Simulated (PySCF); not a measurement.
A mixed set of molecules.

All values: PBE0/def2-SVPD (PySCF) at GFN2-xTB geometries, gas phase, one conformer each. Core orbitals are frozen in the response; Δα² is half the sum of the squared differences of the principal polarisabilities.

Question: Rank by HOMO–LUMO gap, highest first.
A. `O=C1CCO1`
B. `C#Cc1ccc(C(=O)Cl)s1`
C. `Cc1ccc(Cl)cc1`
D. `C#CC1=CSC(C(=O)Cl)=C1`
E. `CSC1=NN=C(C)S1`

Answer: A (8.34 eV), C (6.37 eV), E (5.60 eV), D (4.79 eV), B (4.55 eV).

Question: Rank by mean static polarisability, lowest first.
A. `CSc1nnc(C)s1`
B. `Cc1ccc(Cl)cc1`
C. `C#Cc1csc(C(=O)Cl)c1`
D. `C#Cc1ccc(C(=O)Cl)s1`
E. `O=C1CCO1`

Answer: E (5.97 Å³), B (14.01 Å³), A (15.19 Å³), C (17.93 Å³), D (18.87 Å³).

All values together:

| SMILES | formula | μ (D) | HOMO (eV) | LUMO (eV) | α (Å³) | Δα (Å³) | electrons | α per electron (Å³) |
| --- | --- | --- | --- | --- | --- | --- | --- | --- |
| C#Cc1ccc(C(=O)Cl)s1 | C7H3ClOS | 4.45 | -7.42 | -2.87 | 18.87 | 18.37 | 86 | 0.219 |
| O=C1CCO1 | C3H4O2 | 4.30 | -8.34 | 0.00 | 5.97 | 2.35 | 38 | 0.157 |
| Cc1ccc(Cl)cc1 | C7H7Cl | 2.29 | -6.93 | -0.56 | 14.01 | 9.40 | 66 | 0.212 |
| C#Cc1csc(C(=O)Cl)c1 | C7H3ClOS | 3.98 | -7.44 | -2.64 | 17.93 | 13.79 | 86 | 0.209 |
| CSc1nnc(C)s1 | C4H6N2S2 | 1.27 | -6.67 | -1.07 | 15.19 | 10.22 | 76 | 0.200 |

Conformers: `[CH:1]#[C:2][c:3]1[cH:4][cH:5][c:6]([C:7](=[O:8])[Cl:9])[s:10]1` with C5–C6–C7–O8 180°; `[CH:1]#[C:2][c:3]1[cH:4][s:5][c:6]([C:7](=[O:8])[Cl:9])[cH:10]1` with S5–C6–C7–O8 0°; `[CH3:1][S:2][c:3]1[n:4][n:5][c:6]([CH3:7])[s:8]1` with C1–S2–C3–N4 0°.

Cost: 5 timed runs behind this (TDDFT PBE0/def2-SVPD; inputs of 9 to 15 atoms) took 9.2 s to 2.3 min of wall time each (median 1.8 min), on one thread of Intel Xeon Platinum 8488C (where recorded). Some hosts were shared with other jobs, which can slow a run.
